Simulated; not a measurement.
## Nudged elastic band run: BClFH$_{3}$O

input.yaml

```yaml
crystal:
  periodic: [false, false, false]
  atoms:
    - { symbol: B, position_ang: [0.022561, 0.053742, 0.153527] }
    - { symbol: F, position_ang: [-0.133192, -0.693247, 1.279545] }
    - { symbol: Cl, position_ang: [1.62575, -0.216914, -0.704444] }
    - { symbol: H, position_ang: [-0.936984, 0.180238, -0.566808] }
    - { symbol: O, position_ang: [0.287364, 1.586854, 0.816767] }
    - { symbol: H, position_ang: [1.231143, 1.748422, 0.639155] }
    - { symbol: H, position_ang: [0.200557, 1.467104, 1.776057] }
basis:
  gaussian: { orbitals: def2-SVP }
hamiltonian:
  xc: pbe0
  dispersion: d4
neb:
  order_check: false
  images: 5
  f_tol: 0.05
  max_iterations: 60
  optimiser: lbfgs
  climbing: immediate
  final_atoms:
    - { symbol: B, position_ang: [0.26068736, 0.50995263, -0.36987165] }
    - { symbol: F, position_ang: [-0.31406128, -0.21979784, 2.40455344] }
    - { symbol: Cl, position_ang: [1.67080567, -0.18767384, -1.15330993] }
    - { symbol: H, position_ang: [-0.84138695, 0.12104449, -0.63394535] }
    - { symbol: O, position_ang: [0.40978816, 1.51877232, 0.52176823] }
    - { symbol: H, position_ang: [1.33222419, 1.78190042, 0.64556875] }
    - { symbol: H, position_ang: [-0.22085815, 0.60200082, 1.9790355] }
  initial_path:
    images:
      - { positions_ang: [[0.022561, 0.053742, 0.153527], [-0.133192, -0.693247, 1.279545], [1.62575, -0.216914, -0.704444], [-0.936984, 0.180238, -0.566808], [0.287364, 1.586854, 0.816767], [1.231143, 1.748422, 0.639155], [0.200557, 1.467104, 1.776057]] }
      - { positions_ang: [[0.01232431, 0.03797845, 0.10161414], [-0.10150038, -0.4562778, 1.40885729], [1.62330237, -0.15999801, -0.77057442], [-0.9671144, 0.13086729, -0.58313417], [0.32236725, 1.58462922, 0.72241503], [1.19924824, 1.67401374, 0.83128331], [0.20857162, 1.31498612, 1.68333782]] }
      - { positions_ang: [[0.00208761, 0.0222149, 0.04970127], [-0.06980876, -0.21930861, 1.53816958], [1.62085474, -0.10308203, -0.83670484], [-0.9972448, 0.08149658, -0.59946034], [0.35737051, 1.58240443, 0.62806306], [1.16735347, 1.59960547, 1.02341161], [0.21658624, 1.16286825, 1.59061865]] }
      - { positions_ang: [[-0.00814908, 0.00645136, -0.00221159], [-0.03811715, 0.01766059, 1.66748187], [1.61840711, -0.04616604, -0.90283526], [-1.02737521, 0.03212587, -0.61578651], [0.39237376, 1.58017965, 0.5337111], [1.13545871, 1.52519721, 1.21553992], [0.22460086, 1.01075037, 1.49789947]] }
      - { positions_ang: [[0.08146306, 0.17428511, -0.12476495], [-0.13009852, -0.06149222, 1.9131724], [1.6358733, -0.09333531, -0.98632682], [-0.96537912, 0.06176541, -0.62183945], [0.39817856, 1.55971054, 0.52973014], [1.2010472, 1.61076495, 1.02554953], [0.07611452, 0.87450052, 1.65827815]] }
      - { positions_ang: [[0.17107521, 0.34211887, -0.2473183], [-0.2220799, -0.14064503, 2.15886292], [1.65333949, -0.14050458, -1.06981837], [-0.90338304, 0.09140495, -0.6278924], [0.40398336, 1.53924143, 0.52574918], [1.26663569, 1.69633268, 0.83555914], [-0.07237182, 0.73825067, 1.81865683]] }
      - { positions_ang: [[0.26068736, 0.50995263, -0.36987165], [-0.31406128, -0.21979784, 2.40455344], [1.67080567, -0.18767384, -1.15330993], [-0.84138695, 0.12104449, -0.63394535], [0.40978816, 1.51877232, 0.52176823], [1.33222419, 1.78190042, 0.64556875], [-0.22085815, 0.60200082, 1.9790355]] }
```

Run as:

```bash
$ dft run input.yaml --threads 1 --pin off --max-ram 2048MiB --backend cpu --events-out ev --progress --plain --runs-dir out
```

Output, in part (warnings, iteration lines, the closing report on the highest movable image, with atoms numbered from 0):

```
NEB end point (image 0): max|allowed force component| = 2.036e-2 eV/Å (the criterion of neb.relax_end_points is 1.000e-2)
NEB end point (image 6): max|allowed force component| = 1.997e-2 eV/Å (the criterion of neb.relax_end_points is 1.000e-2)
NEB iter   1: max|band force component| = 7.161e0 eV/Å  barrier→ = 4.3038 eV  barrier← = 3.8734 eV  CI = image 3  Δτ_max = 0.1048 Å  (183 SCF iters)
NEB iter   2: max|band force component| = 3.599e0 eV/Å  barrier→ = 3.0121 eV  barrier← = 2.5817 eV  CI = image 3  Δτ_max = 0.0709 Å  (146 SCF iters)
NEB iter   3: max|band force component| = 2.914e0 eV/Å  barrier→ = 2.3223 eV  barrier← = 1.8919 eV  CI = image 3  Δτ_max = 0.2000 Å  (149 SCF iters)
NEB iter   4: max|band force component| = 2.283e0 eV/Å  barrier→ = 1.4270 eV  barrier← = 0.9965 eV  CI = image 3  Δτ_max = 0.1059 Å  (147 SCF iters)
NEB iter   5: max|band force component| = 7.834e0 eV/Å  barrier→ = 1.5958 eV  barrier← = 1.1653 eV  CI = image 3  Δτ_max = 0.1162 Å  (146 SCF iters)
NEB iter   6: max|band force component| = 3.943e0 eV/Å  barrier→ = 1.3893 eV  barrier← = 0.9588 eV  CI = image 3  Δτ_max = 0.0314 Å  (149 SCF iters)
NEB iter   7: max|band force component| = 2.342e0 eV/Å  barrier→ = 1.1904 eV  barrier← = 0.7600 eV  CI = image 3  Δτ_max = 0.0646 Å  (145 SCF iters)
NEB iter   8: max|band force component| = 4.192e0 eV/Å  barrier→ = 1.2548 eV  barrier← = 0.8243 eV  CI = image 3  Δτ_max = 0.0622 Å  (149 SCF iters)
NEB iter   9: max|band force component| = 2.339e0 eV/Å  barrier→ = 1.2004 eV  barrier← = 0.7700 eV  CI = image 3  Δτ_max = 0.0169 Å  (128 SCF iters)
NEB iter  10: max|band force component| = 9.968e-1 eV/Å  barrier→ = 1.1452 eV  barrier← = 0.7147 eV  CI = image 3  Δτ_max = 0.0271 Å  (120 SCF iters)
NEB iter  11: max|band force component| = 1.441e0 eV/Å  barrier→ = 1.1534 eV  barrier← = 0.7229 eV  CI = image 3  Δτ_max = 0.0218 Å  (145 SCF iters)
NEB iter  12: max|band force component| = 7.536e-1 eV/Å  barrier→ = 1.1384 eV  barrier← = 0.7079 eV  CI = image 3  Δτ_max = 0.0130 Å  (120 SCF iters)
NEB iter  13: max|band force component| = 9.564e-1 eV/Å  barrier→ = 1.1355 eV  barrier← = 0.7050 eV  CI = image 3  Δτ_max = 0.0152 Å  (121 SCF iters)
NEB iter  14: max|band force component| = 5.202e-1 eV/Å  barrier→ = 1.1209 eV  barrier← = 0.6904 eV  CI = image 3  Δτ_max = 0.0173 Å  (120 SCF iters)
NEB iter  15: max|band force component| = 1.301e0 eV/Å  barrier→ = 1.1184 eV  barrier← = 0.6880 eV  CI = image 3  Δτ_max = 0.0192 Å  (137 SCF iters)
NEB iter  16: max|band force component| = 6.660e-1 eV/Å  barrier→ = 1.1023 eV  barrier← = 0.6718 eV  CI = image 3  Δτ_max = 0.0074 Å  (121 SCF iters)
NEB iter  17: max|band force component| = 6.963e-1 eV/Å  barrier→ = 1.0956 eV  barrier← = 0.6652 eV  CI = image 3  Δτ_max = 0.0117 Å  (114 SCF iters)
NEB iter  18: max|band force component| = 3.587e-1 eV/Å  barrier→ = 1.0849 eV  barrier← = 0.6545 eV  CI = image 3  Δτ_max = 0.0166 Å  (120 SCF iters)
NEB iter  19: max|band force component| = 1.194e0 eV/Å  barrier→ = 1.0800 eV  barrier← = 0.6495 eV  CI = image 3  Δτ_max = 0.0175 Å  (135 SCF iters)
NEB iter  20: max|band force component| = 5.962e-1 eV/Å  barrier→ = 1.0669 eV  barrier← = 0.6365 eV  CI = image 3  Δτ_max = 0.0056 Å  (117 SCF iters)
NEB iter  21: max|band force component| = 5.430e-1 eV/Å  barrier→ = 1.0614 eV  barrier← = 0.6309 eV  CI = image 3  Δτ_max = 0.2000 Å  (108 SCF iters)
NEB iter  22: max|band force component| = 7.372e-1 eV/Å  barrier→ = 0.9711 eV  barrier← = 0.5407 eV  CI = image 3  Δτ_max = 0.0145 Å  (139 SCF iters)
NEB iter  23: max|band force component| = 4.741e-1 eV/Å  barrier→ = 0.9692 eV  barrier← = 0.5388 eV  CI = image 3  Δτ_max = 0.0078 Å  (138 SCF iters)
NEB iter  24: max|band force component| = 4.266e-1 eV/Å  barrier→ = 0.9690 eV  barrier← = 0.5385 eV  CI = image 3  Δτ_max = 0.0818 Å  (124 SCF iters)
NEB iter  25: max|band force component| = 7.584e-1 eV/Å  barrier→ = 0.9611 eV  barrier← = 0.5306 eV  CI = image 3  Δτ_max = 0.0120 Å  (146 SCF iters)
NEB iter  26: max|band force component| = 3.488e-1 eV/Å  barrier→ = 0.9568 eV  barrier← = 0.5263 eV  CI = image 3  Δτ_max = 0.0044 Å  (153 SCF iters)
NEB iter  27: max|band force component| = 2.357e-1 eV/Å  barrier→ = 0.9564 eV  barrier← = 0.5259 eV  CI = image 3  Δτ_max = 0.0168 Å  (116 SCF iters)
NEB iter  28: max|band force component| = 3.012e-1 eV/Å  barrier→ = 0.9610 eV  barrier← = 0.5306 eV  CI = image 3  Δτ_max = 0.0044 Å  (153 SCF iters)
NEB iter  29: max|band force component| = 1.649e-1 eV/Å  barrier→ = 0.9598 eV  barrier← = 0.5293 eV  CI = image 3  Δτ_max = 0.0079 Å  (117 SCF iters)
NEB iter  30: max|band force component| = 1.391e-1 eV/Å  barrier→ = 0.9600 eV  barrier← = 0.5296 eV  CI = image 3  Δτ_max = 0.0125 Å  (121 SCF iters)
NEB iter  31: max|band force component| = 2.179e-1 eV/Å  barrier→ = 0.9608 eV  barrier← = 0.5303 eV  CI = image 3  Δτ_max = 0.0037 Å  (138 SCF iters)
NEB iter  32: max|band force component| = 1.536e-1 eV/Å  barrier→ = 0.9598 eV  barrier← = 0.5293 eV  CI = image 3  Δτ_max = 0.0041 Å  (115 SCF iters)
NEB iter  33: max|band force component| = 1.473e-1 eV/Å  barrier→ = 0.9594 eV  barrier← = 0.5290 eV  CI = image 3  Δτ_max = 0.0218 Å  (108 SCF iters)
NEB iter  34: max|band force component| = 2.484e-1 eV/Å  barrier→ = 0.9607 eV  barrier← = 0.5302 eV  CI = image 3  Δτ_max = 0.0037 Å  (137 SCF iters)
NEB iter  35: max|band force component| = 1.289e-1 eV/Å  barrier→ = 0.9593 eV  barrier← = 0.5289 eV  CI = image 3  Δτ_max = 0.0041 Å  (116 SCF iters)
NEB iter  36: max|band force component| = 1.064e-1 eV/Å  barrier→ = 0.9589 eV  barrier← = 0.5285 eV  CI = image 3  Δτ_max = 0.0081 Å  (107 SCF iters)
NEB iter  37: max|band force component| = 1.398e-1 eV/Å  barrier→ = 0.9592 eV  barrier← = 0.5287 eV  CI = image 3  Δτ_max = 0.0021 Å  (115 SCF iters)
NEB iter  38: max|band force component| = 9.066e-2 eV/Å  barrier→ = 0.9588 eV  barrier← = 0.5284 eV  CI = image 3  Δτ_max = 0.0058 Å  (103 SCF iters)
NEB iter  39: max|band force component| = 1.054e-1 eV/Å  barrier→ = 0.9589 eV  barrier← = 0.5285 eV  CI = image 3  Δτ_max = 0.0015 Å  (114 SCF iters)
NEB iter  40: max|band force component| = 7.662e-2 eV/Å  barrier→ = 0.9587 eV  barrier← = 0.5282 eV  CI = image 3  Δτ_max = 0.0083 Å  (102 SCF iters)
NEB iter  41: max|band force component| = 1.437e-1 eV/Å  barrier→ = 0.9589 eV  barrier← = 0.5285 eV  CI = image 3  Δτ_max = 0.0021 Å  (116 SCF iters)
NEB iter  42: max|band force component| = 7.632e-2 eV/Å  barrier→ = 0.9586 eV  barrier← = 0.5281 eV  CI = image 3  Δτ_max = 0.0025 Å  (105 SCF iters)
NEB iter  43: max|band force component| = 6.737e-2 eV/Å  barrier→ = 0.9585 eV  barrier← = 0.5280 eV  CI = image 3  Δτ_max = 0.0053 Å  (102 SCF iters)
NEB iter  44: max|band force component| = 9.238e-2 eV/Å  barrier→ = 0.9586 eV  barrier← = 0.5282 eV  CI = image 3  Δτ_max = 0.0013 Å  (109 SCF iters)
NEB iter  45: max|band force component| = 5.458e-2 eV/Å  barrier→ = 0.9584 eV  barrier← = 0.5280 eV  CI = image 3  Δτ_max = 0.0024 Å  (101 SCF iters)
NEB iter  46: max|band force component| = 5.597e-2 eV/Å  barrier→ = 0.9584 eV  barrier← = 0.5280 eV  CI = image 3  Δτ_max = 0.0008 Å  (104 SCF iters)
NEB iter  47: max|band force component| = 4.649e-2 eV/Å  barrier→ = 0.9584 eV  barrier← = 0.5279 eV  CI = image 3  Δτ_max = 0.0000 Å  (227 SCF iters)
Total energy: -17995.76228280 eV, -661.3320659272 hartree
Atom 0 at     0.107990     0.330127     0.030716 Å, force    -0.000720     0.005380    -0.001389 eV/Å
Atom 1 at    -0.130702    -0.319568     1.537873 Å, force    -0.011778    -0.026120     0.003783 eV/Å
Atom 2 at     1.600062    -0.349442    -0.681537 Å, force     0.002275    -0.006129     0.005150 eV/Å
Atom 3 at    -0.927649     0.207156    -0.560891 Å, force     0.000825     0.004715    -0.004764 eV/Å
Atom 4 at     0.315129     1.622027     0.725618 Å, force    -0.002630     0.009308    -0.002827 eV/Å
Atom 5 at     1.244288     1.886918     0.683031 Å, force     0.001602     0.013483    -0.012797 eV/Å
Atom 6 at     0.088080     0.748981     1.658990 Å, force     0.010426    -0.000637     0.012844 eV/Å
Dipole moment:     0.171090     0.391554     0.285584 e Å
```

It converged. Another band between the same ends (5 images) ends at a top of the same energy, where a vibrational analysis finds 1 clearly imaginary mode. The orbitals stay closed-shell, which can raise the energy where a bond breaks towards radicals; this wasn't checked here.

Final band (atoms are numbered from 1 in the order of the input):

| image | path coordinate (Å) | energy (eV) | B1–F2 (Å) | O5–H7 (Å) | F2–H7 (Å) |
| --- | --- | --- | --- | --- | --- |
| 0 | 0.00 | 0.00 | 1.36 | 0.97 | 2.24 |
| 1 | 0.33 | 0.10 | 1.39 | 0.98 | 1.84 |
| 2 | 0.66 | 0.51 | 1.48 | 1.05 | 1.44 |
| 3 | 0.99 | 0.96 | 1.66 | 1.30 | 1.10 |
| 4 | 1.45 | 0.62 | 2.13 | 1.68 | 0.95 |
| 5 | 1.92 | 0.45 | 2.61 | 1.84 | 0.93 |
| 6 | 2.39 | 0.43 | 2.93 | 1.83 | 0.93 |

The run took 9.6 min on 1 thread of Arm Neoverse V1 (shared host), peak memory 0.15 GiB.
